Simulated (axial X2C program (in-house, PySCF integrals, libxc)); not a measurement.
# Worked dissociation energy of SgH: PBE0, spin-free

All values were computed with an axial X2C code built on PySCF integrals. Spin-free means the one-electron spin-free X2C Hamiltonian. Basis: Sg dyall-cv3z [15s16p12d9f4g], H dyall-v3z [6s2p1d] (cores contracted in-house); Gaussian nuclei, density fitting, unrestricted open shells. Masses: Sg 269 u (mass number), H 1.008 u.

Molecular state: M_S = 5/2, Λ = 0 (beyond evenly filled blocks: σα, π+α, π-α, δ+α, δ-α).

* E(Sg) (2M_S = 4, M_L = 0): -40533.352122 hartree
* E(H) (2M_S = 1, M_L = 0): -0.501324 hartree
* E(SgH) at Re: -40533.944652 hartree
* ωe: 1958.7 cm⁻¹
* ωexe: 30.4 cm⁻¹

**Question.** Work out De and D0.

**Answer.** De = -40533.352122 + (-0.501324) − (-40533.944652) = 0.09121 hartree = 2.482 eV. The zero-point energy is ωe/2 − ωexe/4 = 972 cm⁻¹ = 0.120 eV, so D0 = 2.361 eV.

The state is one determinant whose occupation by symmetry is held fixed; it was picked as the lowest of a PBE0 search that is not exhaustive. Dissociation energies refer to the lowest single-determinant-based atoms at the same level and basis. Other states lie close and PBE0, whose exact exchange favours high spin, may order them wrongly; the determinant shown need not be the ground state. The nearest other spin-free determinant of the search, M_S = 3/2, Λ = 2, lies 0.12 eV up at the distance of the search. With spin–orbit coupling the lowest determinant has another configuration, so this spin-free state is a model.

Each atomic determinant is the lowest at this level and need not be a pure term. Totals compare only within one Hamiltonian and basis.

Cost: the run behind this (2 atoms in its input) took 11 s of wall time on one thread of Arm Neoverse V2. The host was shared, so the time is rough.
